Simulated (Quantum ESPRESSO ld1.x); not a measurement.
Results of a calculation; reference values are marked as such.
No+, 101 electrons, occupied as [Rn] 5f14 7s1 (the NIST ground configuration).

Level of theory: Dirac Kohn-Sham, LDA (Slater exchange, Perdew-Zunger correlation), spin-unpolarised, spherical densities, point nucleus; speed of light set to 13703.6 atomic units (100 times the physical value, a model run) (ld1.x of Quantum ESPRESSO 7.5).

Energy parts (eV):
part                    energy
total                  -892080
kinetic                 891875
electron-nucleus      -2117501
Hartree                 347297
exchange-correlation    -13750

Orbitals (lengths in bohr, moments of r in powers of bohr; <r^-3> diverges for s and p1/2):
[
 {"orbital": "1s1/2", "occ.": "2", "eigenvalue (eV)": "-124399.694", "<r^-3>": "-"},
 {"orbital": "2s1/2", "occ.": "2", "eigenvalue (eV)": "-22030.095", "<r^-3>": "-"},
 {"orbital": "2p1/2", "occ.": "2", "eigenvalue (eV)": "-21394.066", "<r^-3>": "-"},
 {"orbital": "2p3/2", "occ.": "4", "eigenvalue (eV)": "-21393.643", "<r^-3>": "38830"},
 {"orbital": "3s1/2", "occ.": "2", "eigenvalue (eV)": "-5736.234", "<r^-3>": "-"},
 {"orbital": "3p1/2", "occ.": "2", "eigenvalue (eV)": "-5416.663", "<r^-3>": "-"},
 {"orbital": "3p3/2", "occ.": "4", "eigenvalue (eV)": "-5416.566", "<r^-3>": "8989"},
 {"orbital": "3d3/2", "occ.": "4", "eigenvalue (eV)": "-4817.422", "<r^-3>": "1655"},
 {"orbital": "3d5/2", "occ.": "6", "eigenvalue (eV)": "-4817.395", "<r^-3>": "1655"},
 {"orbital": "4s1/2", "occ.": "2", "eigenvalue (eV)": "-1519.782", "<r^-3>": "-"},
 {"orbital": "4p1/2", "occ.": "2", "eigenvalue (eV)": "-1366.657", "<r^-3>": "-"},
 {"orbital": "4p3/2", "occ.": "4", "eigenvalue (eV)": "-1366.631", "<r^-3>": "2441"},
 {"orbital": "4d3/2", "occ.": "4", "eigenvalue (eV)": "-1079.039", "<r^-3>": "419.0"},
 {"orbital": "4d5/2", "occ.": "6", "eigenvalue (eV)": "-1079.032", "<r^-3>": "418.9"},
 {"orbital": "4f5/2", "occ.": "6", "eigenvalue (eV)": "-675.751", "<r^-3>": "114.3"},
 {"orbital": "4f7/2", "occ.": "8", "eigenvalue (eV)": "-675.749", "<r^-3>": "114.3"},
 {"orbital": "5s1/2", "occ.": "2", "eigenvalue (eV)": "-332.562", "<r^-3>": "-"},
 {"orbital": "5p1/2", "occ.": "2", "eigenvalue (eV)": "-269.325", "<r^-3>": "-"},
 {"orbital": "5p3/2", "occ.": "4", "eigenvalue (eV)": "-269.318", "<r^-3>": "635.5"},
 {"orbital": "5d3/2", "occ.": "4", "eigenvalue (eV)": "-156.450", "<r^-3>": "93.33"},
 {"orbital": "5d5/2", "occ.": "6", "eigenvalue (eV)": "-156.449", "<r^-3>": "93.33"},
 {"orbital": "5f5/2", "occ.": "6", "eigenvalue (eV)": "-21.989", "<r^-3>": "14.73"},
 {"orbital": "5f7/2", "occ.": "8", "eigenvalue (eV)": "-21.989", "<r^-3>": "14.73"},
 {"orbital": "6s1/2", "occ.": "2", "eigenvalue (eV)": "-46.711", "<r^-3>": "-"},
 {"orbital": "6p1/2", "occ.": "2", "eigenvalue (eV)": "-29.814", "<r^-3>": "-"},
 {"orbital": "6p3/2", "occ.": "4", "eigenvalue (eV)": "-29.813", "<r^-3>": "85.26"},
 {"orbital": "7s1/2", "occ.": "1", "eigenvalue (eV)": "-8.210", "<r^-3>": "-"}
]

The highest occupied level is 7s1/2 at -8.210 eV. The density falls to 0.001 e/bohr^3 at r = 4.56 bohr.

The calculation behind this took 1.8 s (wall time) on one thread (processor not recorded).
